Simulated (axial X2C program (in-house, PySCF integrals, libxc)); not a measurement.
**What spin–orbit coupling does to LvH**

Calculated with an in-house relativistic program for diatomic molecules. Spin-free means the one-electron spin-free X2C Hamiltonian; two-component (2c) means X2C with spin–orbit coupling and atomic mean-field two-electron Coulomb and Gaunt terms, so the difference of the two also holds small scalar two-electron terms. Basis: Lv dyall-v2z [12s14p10d6f], H dyall-v2z [5s1p] (cores contracted in-house); Gaussian nuclei, density fitting, unrestricted open shells. Masses: Lv 293 u (mass number), H 1.008 u.

Spin-free state: M_S = 1/2, Λ = 1 (beyond evenly filled blocks: π+α, π+β, π-α); fragments Lv + H.

```json
{"level": "PBE0", "Re (Å)": "1.847", "ωe (cm⁻¹)": "1880.8", "De (eV)": "2.455", "μ (D)": "-0.96"}
{"level": "BP86", "Re (Å)": "1.868", "ωe (cm⁻¹)": "1805.4", "De (eV)": "2.711", "μ (D)": "-0.91"}
{"level": "r2SCAN", "Re (Å)": "1.855", "ωe (cm⁻¹)": "1857.6", "De (eV)": "2.297", "μ (D)": "-0.95"}
```

Dipoles are positive if H is the positive end.

Problem. Within this multiplet, which Ω should lie lowest by the rule for regular and inverted multiplets?

Solution. The open π shell holds three electrons, one hole, so the multiplet is inverted: Ω = Λ + 1/2 = 3/2. The PBE0 2c search agrees.

Two-component determinant lowest at the distance of the search:

Ω = 3/2 (⟨Sz⟩ = 0.52, ⟨Lz⟩ = 0.98 at PBE0); fragments Lv + H.

| level | Re (Å) | ωe (cm⁻¹) | De (eV) | μ (D) |
| --- | --- | --- | --- | --- |
| PBE0 | 2.013 | 1396.4 | 1.817 | -2.65 |
| BP86 | 2.035 | 1339.6 | 2.086 | -2.47 |
| r2SCAN | 2.020 | 1381.9 | 1.895 | -2.58 |

Problem. From the two tables, how do the constants change at the PBE0 level (2c against spin-free)?

Solution. At the PBE0 level Re rises by 0.166 Å and ωe drops by 484.4 cm⁻¹; De changes by -0.638 eV.

The state is a single determinant with fixed occupations, the lowest that a limited PBE0 search found. De is counted from the lowest determinant-based energies of the atoms at the same level, without counterpoise correction. Density functionals use the spin component along the axis (collinear). Without a current term, density functionals place determinants with orbital angular momentum somewhat too high.

Run times: 6 timed runs behind this (inputs of 2 atoms) took 2.6 to 5.6 s of wall time each (median 4.9 s), on one thread of Intel Xeon at 2.3 GHz. The hosts were shared, so the times are rough.
